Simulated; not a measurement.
C₃H₉ClSi₂, SMILES C/C=C(/[SiH3])[SiH2]Cl.

Geometry optimised at PBE0-D3(BJ)/def2-SVP. The structure was generated by enumeration; whether it is a known compound was not checked. Other conformers were not sampled.

Two levels are set side by side: PBE/def2-SVPD and CAM-B3LYP/def2-SVPD. Energy differences of separate SCF runs at the same geometry; the states with an electron removed or added have multiplicity 2 and 2. Differences are taken from unrounded values.

| quantity | CAM-B3LYP |
|---|---|
| vertical ionisation energy (eV) | 9.75 |
| vertical singlet–triplet gap (eV) | 3.91 |

Question: What does PBE give, and how far is it from CAM-B3LYP? (An estimate is asked for; the answer gives what the named calculation found.)

Answer: 
```
quantity                            PBE  PBE minus CAM-B3LYP
---------------------------------  ----  -------------------
vertical ionisation energy (eV)    9.36                -0.39
vertical singlet–triplet gap (eV)  3.88                -0.03
```
